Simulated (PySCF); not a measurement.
An EPR job on `BNBN1[CH]CCC1` [radical].

Method: UKS B3LYP, pcH-1 on B C H N, non-relativistic, mean-field spin-orbit, GIAO (PySCF 2.14.0). Geometry: GFN2-xTB. The input is one job of a driver script: a line of settings, then coordinates in Å.

Command:
```bash
OMP_NUM_THREADS=1 python probes_run.py task.json out
```

Input:
```
{"job": {"kind": "epr", "basis": "pcH-1"}, "charge": 0, "multiplicity": 2}
B      2.914617    -0.488169    -1.115542
N      2.476058    -0.596456     0.206345
B      1.291154    -0.176255     0.909612
N      0.032283     0.038113     0.300307
C     -0.397741    -0.251606    -0.952877
C     -1.817475     0.127645    -1.175871
C     -2.331661     0.315173     0.256158
C     -1.061575     0.675414     1.030218
H      2.258208     0.049279    -1.922976
H      3.975028    -0.910564    -1.398058
H      3.169679    -0.966304     0.841990
H      1.355567    -0.009590     2.073671
H      0.219702    -0.788092    -1.639844
H     -1.896342     1.066698    -1.741240
H     -2.373863    -0.630862    -1.730677
H     -3.095215     1.085483     0.338918
H     -2.742521    -0.623456     0.629750
H     -1.082084     0.332566     2.065277
H     -0.903624     1.760233     1.032543
```

Output:
```
UKS, coarse grid
  cycle   1  E = -318.27109786  |g| = 3.38e-01
  cycle   2  E = -318.25017327  |g| = 4.22e-01
  cycle   3  E = -318.33133670  |g| = 7.78e-02
  cycle   4  E = -318.33376276  |g| = 2.94e-02
  cycle   5  E = -318.33418855  |g| = 1.01e-02
  cycle   6  E = -318.33425070  |g| = 4.67e-03
  cycle   7  E = -318.33426600  |g| = 1.78e-03
  cycle   8  E = -318.33426829  |g| = 1.00e-03
  cycle   9  E = -318.33426914  |g| = 2.13e-04
UKS, final grid
  cycle   1  E = -318.33426194  |g| = 3.03e-04
  cycle   2  E = -318.33426189  |g| = 4.74e-04
  cycle   3  E = -318.33426199  |g| = 2.85e-05
  cycle   4  E = -318.33426199  |g| = 1.40e-05
E = -318.33426199 Eh   <S^2> = 0.7560 (exact 0.7500)
g shifts (ppm)      1          2          3
  rmc          -136       -136       -136
  gc             -3         27         33
  oz_so           6        435        580
  total        -133        326        476
hyperfine (MHz)  atom isotope    a_iso     a_fc   dipolar eigenvalues
    0   11B       2.86       2.86     -3.04     -1.68      4.72
    1   14N      -1.73      -1.73     -0.39      0.02      0.37
    2   11B       9.88       9.88    -12.56     -9.46     22.02
    3   14N      -6.04      -6.04     -3.21     -2.38      5.60
    4   13C      73.21      73.21    -66.90    -65.74    132.64
    5   13C     -27.88     -27.88     -1.44     -0.07      1.51
    6   13C       3.77       3.77     -1.81     -0.22      2.03
    7   13C       0.09       0.09     -1.03     -0.51      1.54
    8    1H      -2.33      -2.33     -3.04     -0.60      3.64
    9    1H      -2.69      -2.69     -2.03     -0.59      2.61
   10    1H       4.32       4.32     -1.79     -0.86      2.66
   11    1H     -15.86     -15.86     -6.91     -0.58      7.49
   12    1H     -54.34     -54.34    -31.17     -0.05     31.22
   13    1H     111.14     111.14     -4.44     -3.20      7.64
   14    1H      45.33      45.33     -3.71     -3.39      7.10
   15    1H      -1.24      -1.24     -1.81     -1.31      3.13
   16    1H      -1.79      -1.79     -2.41     -1.80      4.21
   17    1H      -2.33      -2.33     -2.37     -1.58      3.95
   18    1H       3.58       3.58     -3.00     -1.50      4.50
```

rmc, gc and oz_so are the mass-correction, gauge-correction and orbital-Zeeman/spin–orbit parts of the g shift along its three principal axes; a_iso is the isotropic hyperfine coupling and a_fc its Fermi-contact part. Atoms in this output count from 0.

Task: How far is ⟨S²⟩ from the pure-spin value?

Result: S = 0.5 gives S(S+1) = 0.75; the run has 0.7560, 0.0060 more.

Task: Get g_iso from the total shifts.

Result: Their mean is 223 ppm; added to g_e = 2.002319 it gives 2.00254.

In short: ⟨S²⟩ 0.756; g_iso 2.0025.

Isolated species at its GFN2-xTB geometry (one conformer only).

Task: Estimate the wall time. Hardware: Arm Neoverse V2, one thread (shared host). And the peak memory of the process?

Result: About 83 s (density and orbital grids were written too), with 1.0 GiB resident at the peak, the Python interpreter and its libraries included.
Labels such as C1 count atoms from 1, the log's own numbers from 0.
